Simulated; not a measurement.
Reaction (formal exchange of groups at the Sn–C bond): `[CH3][SnH]([OH])[OH]` + BH₃ → `[BH2][SnH]([OH])[OH]` + CH₄

Gas-phase electronic energies from the program, PBE0-D4/def2-TZVP geometries. CBS: MP2 limit from def2 TZ/QZ plus the TZ coupled-cluster correction, frozen cores. This one scheme is used for every species. DFT in def2-TZVPP. def2 core potentials past Kr. For Sn outer-core shells are correlated without core-valence functions, which leaves a few kJ/mol of doubt a bond. One conformer a species, not always the lowest.

| species | PBE energy (Eh) |
| --- | --- |
| `[CH3][SnH]([OH])[OH]` | -406.36164 |
| BH₃ | -26.55289 |
| `[BH2][SnH]([OH])[OH]` | -392.45541 |
| CH₄ | -40.46430 |

(1) Work out ΔE.

Largest T1 diagnostic among the species: 0.014.

Results:

(1) ΔE = (-392.45541) + (-40.46430) − (-406.36164) − (-26.55289) = -0.00518 Eh = -0.14 eV. CCSD(T)/CBS gives -0.02 eV.

From PBE to PBE0 (25 % exact exchange), in def2-TZVPP and without D4, ΔE moves by +0.03 eV.

Wall times of runs on species here (4 to 10 atoms): PBE0-D4/def2-TZVPP single point (4 runs), 0.25 to 2.2 s each; CCSD(T)/def2-TZVPP single point (4 runs), 0.55 s to 2.4 min each. They ran on 2 to 4 threads of Arm Neoverse V1 (where recorded). Some hosts were shared, so the times are rough. The program was a development build.
